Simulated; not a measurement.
The roentgenium ion Rg0.625+, configuration [Hg] 5f14 6p(1/2: 2, 3/2: 3.375) 6d10 7s1 (fractional occupations, a model configuration).

Method: Dirac Kohn-Sham, PBEsol, spin-unpolarised, spherical densities, point nucleus; computed with a radial shooting solver on a logarithmic mesh with Libxc functionals.

Energy parts (hartree):
part                        energy
total                  -46334.6958
kinetic                 67011.4231
electron-nucleus      -129192.2293
Hartree                 16528.3149
exchange-correlation     -682.2046

Orbitals (lengths in bohr, moments of r in powers of bohr; r(max) is where P^2 peaks; r(90%) holds 90 % of the orbital's charge):
orbital   occ.  eigenvalue (hartree)    r(max)       <r>  r(90%)  small-component weight
1s1/2        2             -6912.954  0.005328  0.009900  0.0189                2.04e-01
2s1/2        2             -1398.662   0.03500   0.04071  0.0659                5.02e-02
2p1/2        2             -1353.941   0.02306   0.03181  0.0558                5.03e-02
2p3/2        4             -973.5568   0.03496   0.04509  0.0735                3.81e-02
3s1/2        2             -373.3662    0.1009    0.1080   0.161                1.76e-02
3p1/2        2             -353.6441   0.09214    0.1002   0.154                1.75e-02
3p3/2        4             -261.8257    0.1152    0.1239   0.186                1.39e-02
3d3/2        4             -234.1778   0.08714    0.1056   0.165                1.38e-02
3d5/2        6             -218.4084   0.09278    0.1121   0.173                1.30e-02
4s1/2        2             -105.9817    0.2237    0.2320   0.333                6.82e-03
4p1/2        2             -96.76458    0.2186    0.2282   0.332                6.70e-03
4p3/2        4             -70.71085    0.2610    0.2717   0.392                5.30e-03
4d3/2        4             -57.31546    0.2470    0.2631   0.389                5.07e-03
4d5/2        6             -53.09557    0.2579    0.2747   0.404                4.78e-03
4f5/2        6             -35.49891    0.2110    0.2540   0.387                4.43e-03
4f7/2        8             -34.26267    0.2156    0.2594   0.394                4.31e-03
5s1/2        2             -27.23959    0.4464    0.4602   0.648                2.57e-03
5p1/2        2             -23.23008    0.4520    0.4694   0.666                2.44e-03
5p3/2        4             -15.82565    0.5321    0.5554   0.787                1.87e-03
5d3/2        4             -10.25726    0.5509    0.5889   0.849                1.63e-03
5d5/2        6              -9.21120    0.5736    0.6148   0.886                1.52e-03
5f5/2        6              -2.68674    0.6214    0.7228    1.09                1.08e-03
5f7/2        8              -2.47240    0.6341    0.7405    1.12                1.04e-03
6s1/2        2              -4.92332    0.8899    0.9484    1.34                7.47e-04
6p1/2        2              -3.52508    0.9392     1.019    1.45                6.45e-04
6p3/2    3.375              -2.03187     1.137     1.260    1.80                4.27e-04
6d3/2        4              -0.53948     1.384     1.700    2.57                2.32e-04
6d5/2        6              -0.43121     1.473     1.844    2.82                1.97e-04
7s1/2        1              -0.51720     2.099     2.432    3.54                1.09e-04

The highest occupied level is 6d5/2 at -11.734 eV. Summed over all electrons, <r^2> = 72.32 bohr^2, which gives a Langevin (diamagnetic) susceptibility term of -57.3 x 10^-6 cm^3/mol.

Timing: the run behind this needed 0.19 s (wall time) on one thread (processor not recorded).
